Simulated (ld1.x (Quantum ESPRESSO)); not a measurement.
Pseudopotential generation for Cs: TM, BLYP, fully relativistic.

ld1.x (Quantum ESPRESSO) 7.5 was run on this input:

```
&input
   title='Cs', zed=55., rel=2, dft='BLYP', iswitch=3,
   config='[Xe] 5d0 6s1 6p0', rel_dist='average',
   nld=5, rlderiv=4.55, eminld=-4.0, emaxld=5.0, deld=0.02
 /
 &inputp
   pseudotype=2, tm=.true., lloc=2,
   nlcc=.true., new_core_ps=.true.,
   file_pseudopw='Cs.UPF', file_wfcaegen='ae.wfc', file_wfcncgen='nc.wfc', file_beta='beta', file_chi='chi'
 /
3
5S  1  0   2.00   0.00  2.90  2.90  0.0
5P  2  1   6.00   0.00  2.40  2.40  0.0
5D  3  2   0.00   0.00  4.20  4.20  0.0
 &test
   configts(1)='5s2 5p6 5d0 6s1 6p0'
 /
```

Command:

```bash
ld1.x < Cs.in > Cs.out
```

The program printed (shortened: banner, matrices, multipoles, cross overlaps and the repeated all-electron block are left out):

```
Program LD1 v.7.5
     --------------------------- All-electron run ----------------------------

     Cs
     dirac relativistic calculation

     atomic number is 55.00
     dft =BLYP   lsd =0 sic =0 latt =0  beta=0.20 tr2=1.0E-14
     Exchange-correlation= BLYP
                           (   1   3   1   3   0   0   0)
     mesh =1251 r(mesh) = 101.25750 a.u. xmin = -7.00 dx = 0.01250
     1 Ry =  13.60569312 eV, c = 137.03599908

     n l j   nl                  e(Ry)          e(Ha)          e(eV)
     Spin orbit split results
     1 0 0.5 1S 1( 2.00)     -2629.5366     -1314.7683    -35776.6686
     2 0 0.5 2S 1( 2.00)      -412.3011      -206.1506     -5609.6428
     2 1 0.5 2P 1( 2.00)      -387.8966      -193.9483     -5277.6015
     2 1 1.5 2P 1( 4.00)      -361.9932      -180.9966     -4925.1682
     3 0 0.5 3S 1( 2.00)       -85.6825       -42.8413     -1165.7699
     3 1 0.5 3P 1( 2.00)       -75.4892       -37.7446     -1027.0825
     3 1 1.5 3P 1( 4.00)       -70.5265       -35.2633      -959.5622
     4 0 0.5 4S 1( 2.00)       -16.1431        -8.0715      -219.6378
     4 1 0.5 4P 1( 2.00)       -12.4863        -6.2432      -169.8850
     4 1 1.5 4P 1( 4.00)       -11.4718        -5.7359      -156.0821
     3 2 1.5 3D 1( 4.00)       -52.6104       -26.3052      -715.8011
     3 2 2.5 3D 1( 6.00)       -51.5567       -25.7783      -701.4642
     5 0 0.5 5S 1( 2.00)        -1.9453        -0.9727       -26.4677
     5 1 0.5 5P 1( 2.00)        -1.0573        -0.5286       -14.3851
     5 1 1.5 5P 1( 4.00)        -0.9367        -0.4684       -12.7445
     4 2 1.5 4D 1( 4.00)        -5.5283        -2.7641       -75.2159
     4 2 2.5 4D 1( 6.00)        -5.3601        -2.6800       -72.9279
     5 2 1.5 5D 1( 0.00)        -0.0224        -0.0112        -0.3048
     5 2 2.5 5D 1( 0.00)        -0.0199        -0.0100        -0.2708
     6 0 0.5 6S 1( 1.00)        -0.1481        -0.0741        -2.0156
     6 1 0.5 6P 1( 0.00)        -0.0502        -0.0251        -0.6829
     6 1 1.5 6P 1( 0.00)        -0.0451        -0.0226        -0.6138
     Averaged results
     1 0     1S 1( 2.00)     -2629.5366     -1314.7683    -35776.6686
     2 0     2S 1( 2.00)      -412.3011      -206.1506     -5609.6428
     2 1     2P 1( 6.00)      -370.6276      -185.3138     -5042.6459
     3 0     3S 1( 2.00)       -85.6825       -42.8413     -1165.7699
     3 1     3P 1( 6.00)       -72.1807       -36.0904      -982.0690
     4 0     4S 1( 2.00)       -16.1431        -8.0715      -219.6378
     4 1     4P 1( 6.00)       -11.8100        -5.9050      -160.6831
     3 2     3D 1(10.00)       -51.9782       -25.9891      -707.1989
     5 0     5S 1( 2.00)        -1.9453        -0.9727       -26.4677
     5 1     5P 1( 6.00)        -0.9769        -0.4884       -13.2914
     4 2     4D 1(10.00)        -5.4274        -2.7137       -73.8431
     5 2     5D 1( 0.00)        -0.0209        -0.0105        -0.2844
     6 0     6S 1( 1.00)        -0.1481        -0.0741        -2.0156
     6 1     6P 1( 0.00)        -0.0468        -0.0234        -0.6368

     final scf error:  4.2E-15 reached in  27 iterations

     Etot =  -15581.963851 Ry,   -7790.981926 Ha, -212003.418411 eV

     Ekin =   16595.273695 Ry,    8297.636847 Ha,  225790.201182 eV
     Encl =  -37890.310246 Ry,  -18945.155123 Ha, -515523.933548 eV
     Eh   =    6099.838923 Ry,    3049.919461 Ha,   82992.536482 eV
     Exc  =    -386.766222 Ry,    -193.383111 Ha,   -5262.222527 eV

     normalization and overlap integrals

     s(1S/1S) =  1.000000  <r> =   0.0261  <r2> =    0.0009  r(max) =   0.0169
     s(2S/2S) =  1.000000  <r> =   0.1117  <r2> =    0.0148  r(max) =   0.0947
     s(2P/2P) =  1.000000  <r> =   0.0940  <r2> =    0.0109  r(max) =   0.0728
     s(2P/2P) =  1.000000  <r> =   0.0999  <r2> =    0.0122  r(max) =   0.0775
     s(3S/3S) =  1.000000  <r> =   0.2988  <r2> =    0.1021  r(max) =   0.2739
     s(3P/3P) =  1.000000  <r> =   0.2887  <r2> =    0.0969  r(max) =   0.2606
     s(3P/3P) =  1.000000  <r> =   0.3005  <r2> =    0.1048  r(max) =   0.2705
     s(4S/4S) =  1.000000  <r> =   0.6947  <r2> =    0.5451  r(max) =   0.6409
     s(4P/4P) =  1.000000  <r> =   0.7206  <r2> =    0.5914  r(max) =   0.6572
     s(4P/4P) =  1.000000  <r> =   0.7483  <r2> =    0.6374  r(max) =   0.6823
     s(3D/3D) =  1.000000  <r> =   0.2714  <r2> =    0.0871  r(max) =   0.2187
     s(3D/3D) =  1.000000  <r> =   0.2751  <r2> =    0.0894  r(max) =   0.2215
     s(5S/5S) =  1.000000  <r> =   1.7398  <r2> =    3.4166  r(max) =   1.5375
     s(5P/5P) =  1.000000  <r> =   2.0253  <r2> =    4.6910  r(max) =   1.7206
     s(5P/5P) =  1.000000  <r> =   2.1265  <r2> =    5.1784  r(max) =   1.8088
     s(4D/4D) =  1.000000  <r> =   0.8311  <r2> =    0.8047  r(max) =   0.7172
     s(4D/4D) =  1.000000  <r> =   0.8415  <r2> =    0.8250  r(max) =   0.7263
     s(5D/5D) =  1.000000  <r> =   6.3951  <r2> =   54.7207  r(max) =   3.5526
     s(5D/5D) =  1.000000  <r> =   6.6828  <r2> =   59.7266  r(max) =   3.7347
     s(6S/6S) =  1.000000  <r> =   5.6166  <r2> =   36.1265  r(max) =   4.6770
     s(6P/6P) =  1.000000  <r> =   8.1176  <r2> =   76.5611  r(max) =   6.5546
     s(6P/6P) =  1.000000  <r> =   8.5130  <r2> =   84.1245  r(max) =   6.8907

     ------------------------ End of All-electron run ------------------------

     --------------------- Generating NC pseudopotential ---------------------

      Generating local pot.: lloc=2, j= 1.50, matching radius rcloc =   4.2000

      Generating local pot.: lloc=2, j= 2.50, matching radius rcloc =   4.2000

      Computing core charge for nlcc:

       r > 1.26 : true rho core
      Core charge pseudized with two Bessel functions
      Integrated core pseudo-charge :  20.13

     Fully relativistic calculation: |psi|^2

     Wfc 5S LC norm =  0.99984571 SC norm =  0.00015428 missing  0.00000001

     Wfc 5P LC norm =  0.99988602 SC norm =  0.00011397 missing  0.00000002

     Wfc 5P LC norm =  0.99989627 SC norm =  0.00010365 missing  0.00000008

      Wfc   5S  rcut= 2.909  Using Troullier-Martins method

      Wfc   5P  rcut= 2.381  Using Troullier-Martins method

      Wfc   5P  rcut= 2.381  Using Troullier-Martins method

     ------------------- End of pseudopotential generation -------------------

     Computing logarithmic derivative in   4.53324

       Warning: n=1, l=0 expected 0 nodes, found 1
       Setting wfc to zero for this iteration
       (This warning will only be printed once per wavefunction)

       Warning: n=2, l=1 expected 0 nodes, found 1
       Setting wfc to zero for this iteration
       (This warning will only be printed once per wavefunction)

     Computing logarithmic derivative in   4.53324
     Computing the partial wave expansion
     R is outside the sphere for l=    0 j= 0.50
     R is outside the sphere for l=    1 j= 0.50
     R is outside the sphere for l=    1 j= 1.50
       no projector for channel:   2
       no projector for channel:   2

     ---------------------- Testing the pseudopotential ----------------------

     Cs
     dirac relativistic calculation

     atomic number is 55.00   valence charge is  9.00
     dft =BLYP   lsd =0 sic =0 latt =0  beta=0.20 tr2=1.0E-14
     mesh =1251 r(mesh) = 101.25750 xmin = -7.00 dx = 0.01250

     n l  j  nl             e AE (Ry)       e PS (Ry)    De AE-PS (Ry)
     1 0 0.5 5S   1( 2.00)       -1.94534       -1.95223        0.00689  !
     2 1 0.5 5P   1( 2.00)       -1.05729       -1.06219        0.00490
     2 1 1.5 5P   1( 4.00)       -0.93670       -0.94119        0.00448
     3 2 1.5 5D   1( 0.00)       -0.02240       -0.02078       -0.00162
     3 2 2.5 5D   1( 0.00)       -0.01991       -0.02078        0.00088
     2 0 0.5 6S   1( 1.00)       -0.14814       -0.23695        0.08881  !
     3 1 0.5 6P   1( 0.00)       -0.05019       -0.04934       -0.00085
     3 1 1.5 6P   1( 0.00)       -0.04511       -0.04421       -0.00091

     eps = 9.2E-15  iter = 12

     Etot =  -15581.963851 Ry,   -7790.981926 Ha, -212003.418411 eV
     Etotps =   -88.520165 Ry,     -44.260083 Ha,   -1204.378203 eV

     Ekin =      10.033451 Ry,       5.016725 Ha,     136.512049 eV
     Encl =     -75.976640 Ry,     -37.988320 Ha,   -1033.714843 eV
     Ehrt =      33.931856 Ry,      16.965928 Ha,     461.666422 eV
     Ecxc =     -54.592157 Ry,     -27.296078 Ha,    -742.764135 eV
     (Ecc =     -45.788526 Ry,     -22.894263 Ha,    -622.984633 eV)
     Epseu=      -1.916675 Ry,      -0.958338 Ha,     -26.077696 eV

     ---------------------- End of pseudopotential test ----------------------
```

The potential misses its own reference levels by up to 1.2 eV, so it is not fit for use. ld1.x takes every shell without a wave as core, so the model core holds the 6s electrons as well and exchange and correlation see them twice. This cancels in the reference configuration, but the file is broken for other ones, and its errors say nothing about a proper core correction.

Generation and configuration tests took about 1.9 s on one core of a shared server CPU.
